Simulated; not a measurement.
Neutral actinium, 89 electrons, occupied as [Rn] 6d1 7s2.

Method: non-relativistic Kohn-Sham, MS2 meta-GGA, spin-polarised, spherical densities, point nucleus; open shells are filled with parallel spins first (spin-orbit coupling, left out, can overturn this in heavy ions); meta-GGA in the generalised Kohn-Sham scheme; relativity is left out, which matters for an element this heavy; computed with a radial shooting solver on a logarithmic mesh with Libxc functionals.

Energy parts (hartree):
part                       energy
total                 -23724.8033
kinetic                23719.7829
electron-nucleus      -56294.7304
Hartree                 9261.1971
exchange-correlation    -411.0530

Orbitals (lengths in bohr, moments of r in powers of bohr; r(90%) holds 90 % of the orbital's charge):
| orbital | occ. | eigenvalue (hartree) | r(90%) |
|---|---|---|---|
| 1s up | 1 | -3447.251 | 0.0302 |
| 1s down | 1 | -3447.251 | 0.0302 |
| 2s up | 1 | -593.4398 | 0.109 |
| 2s down | 1 | -593.4393 | 0.109 |
| 2p up | 3 | -573.1384 | 0.0969 |
| 2p down | 3 | -573.1381 | 0.0969 |
| 3s up | 1 | -147.6503 | 0.259 |
| 3s down | 1 | -147.6502 | 0.259 |
| 3p up | 3 | -137.8244 | 0.251 |
| 3p down | 3 | -137.8243 | 0.251 |
| 3d up | 5 | -119.6143 | 0.226 |
| 3d down | 5 | -119.6140 | 0.226 |
| 4s up | 1 | -36.43826 | 0.543 |
| 4s down | 1 | -36.43808 | 0.543 |
| 4p up | 3 | -31.95390 | 0.550 |
| 4p down | 3 | -31.95363 | 0.550 |
| 4d up | 5 | -23.66868 | 0.562 |
| 4d down | 5 | -23.66822 | 0.562 |
| 4f up | 7 | -12.29466 | 0.577 |
| 4f down | 7 | -12.29411 | 0.577 |
| 5s up | 1 | -7.80661 | 1.13 |
| 5s down | 1 | -7.80452 | 1.13 |
| 5p up | 3 | -6.13034 | 1.19 |
| 5p down | 3 | -6.12833 | 1.19 |
| 5d up | 5 | -3.24851 | 1.38 |
| 5d down | 5 | -3.24626 | 1.38 |
| 6s up | 1 | -1.21373 | 2.57 |
| 6s down | 1 | -1.20852 | 2.55 |
| 6p up | 3 | -0.76287 | 2.92 |
| 6p down | 3 | -0.75130 | 2.90 |
| 6d up | 1 | -0.14500 | 4.82 |
| 6d down | 0 | -0.11971 | 5.11 |
| 7s up | 1 | -0.12700 | 7.02 |
| 7s down | 1 | -0.11863 | 7.30 |
| 7p up | 0 | -0.05507 | 8.88 |
| 7p down | 0 | -0.05181 | 9.21 |

The highest occupied level is 7s down at -3.228 eV. The configuration is held as typed, so some empty levels lie below it. The density falls to 0.001 e/bohr^3 at r = 5.76 bohr. The electron density at the nucleus is 5.083e+05 e/bohr^3. Spin moment in Bohr magnetons: 1. The spin density at the nucleus is 0.728 e/bohr^3 (1s 0.001, 2s -0.023, 3s -0.034, 4s 0.023, 5s 0.034, 6s -0.508, 7s 1.235). Virial ratio -V/T = 2.00021. For comparison, the ionisation energy in NIST's Atomic Spectra Database is 5.380 eV (measured). In exact Kohn-Sham theory the highest level is minus the ionisation energy, but local and semilocal functionals leave it too shallow, through self-interaction and a potential that decays too fast; potentials with the right tail come closer. Summed over all electrons, <r^2> = 124.0 bohr^2, which gives a Langevin (diamagnetic) susceptibility term of -98.2 x 10^-6 cm^3/mol.

Time and hardware: the run behind this took 0.49 s (wall time) on one thread (processor not recorded).
